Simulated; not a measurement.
Reactions of `OC(O)(F)[SiH3]`.

Gas-phase electronic energies from the program, PBE0-D4/def2-TZVP geometries. CBS: MP2 limit from def2 TZ/QZ plus the TZ coupled-cluster correction, frozen cores. This one scheme is used for every species. Functionals use def2-TZVPP. For Ge, Se outer-core shells are correlated without core-valence functions, which leaves a few kJ/mol of doubt a bond. Scalar relativity is left out up to krypton. One conformer a species, not always the lowest.

```json
{"reaction": "`OC(O)(F)[SiH3]` + `OC(F)(F)F` → `FC(F)(F)O[SiH3]` + `OC(O)F`", "B2PLYP (kcal/mol)": "-29.0", "CCSD/CBS(def2) (kcal/mol)": "-29.1"}
{"reaction": "`OC(O)(F)[SiH3]` + `[SiH3][SiH2][SiH2][SiH2][GeH3]` → `[SiH3][SiH2][SiH2][SiH2][GeH2][SiH3]` + `OC(O)F`", "B2PLYP (kcal/mol)": "-12.9", "CCSD/CBS(def2) (kcal/mol)": "-14.3"}
{"reaction": "`OC(O)(F)[SiH3]` + `NCN` → `NCN[SiH3]` + `OC(O)F`", "B2PLYP (kcal/mol)": "-19.3", "CCSD/CBS(def2) (kcal/mol)": "-19.4"}
{"reaction": "`OC(O)(F)[SiH3]` + `C[SiH](N)O` → `C[SiH](N)O[SiH3]` + `OC(O)F`", "B2PLYP (kcal/mol)": "-34.3", "CCSD/CBS(def2) (kcal/mol)": "-34.5"}
{"reaction": "`OC(O)(F)[SiH3]` + H₂O → `OC(O)(O)F` + SiH₄", "B2PLYP (kcal/mol)": "-3.9", "CCSD/CBS(def2) (kcal/mol)": "-2.4"}
{"reaction": "`OC(O)(F)[SiH3]` + `C#N` → `N#CC(O)(F)[SiH3]` + H₂O", "B2PLYP (kcal/mol)": "-0.1", "CCSD/CBS(def2) (kcal/mol)": "-0.3"}
{"reaction": "`OC(O)(F)[SiH3]` + `[CH2]1[AlH][SiH2]1` → `[SiH3][SiH]1[CH2][AlH]1` + `OC(O)F`", "B2PLYP (kcal/mol)": "-11.5", "CCSD/CBS(def2) (kcal/mol)": "-11.9"}
{"reaction": "`OC(O)(F)[SiH3]` + `[CH2]1[NH][AlH]1` → `[SiH3][N]1[CH2][AlH]1` + `OC(O)F`", "B2PLYP (kcal/mol)": "-25.5", "CCSD/CBS(def2) (kcal/mol)": "-25.5"}
{"reaction": "`OC(O)(F)[SiH3]` + H₂Se → `OC(F)([SiH3])[SeH]` + H₂O", "B2PLYP (kcal/mol)": "4.9", "CCSD/CBS(def2) (kcal/mol)": "3.4"}
```

Question: Give the CCSD(T)/CBS values in the same order. (Estimate.)

Answer: Computed: -28.2, -14.4, -18.8, -33.5, -1.8, -0.6, -12.0, -24.9, 2.4 kcal/mol.

Largest T1 diagnostic: 0.015, for `[CH2]1[NH][AlH]1`.

Wall-clock times of runs on species here (3 to 20 atoms): PBE0-D4/def2-TZVPP single point (21 runs), 0.2 to 5.5 s each on 2 to 4 threads, plus one NVIDIA H100 GPU for 3 of the runs; PBE0-D4/def2-TZVP vibrational analysis (16 runs), 0.8 s to 3.8 min each on 2 to 4 threads. They ran on various AMD EPYC, Arm Neoverse and Intel Xeon processors (where recorded). Some hosts and some GPUs were shared, and the program was a development build.
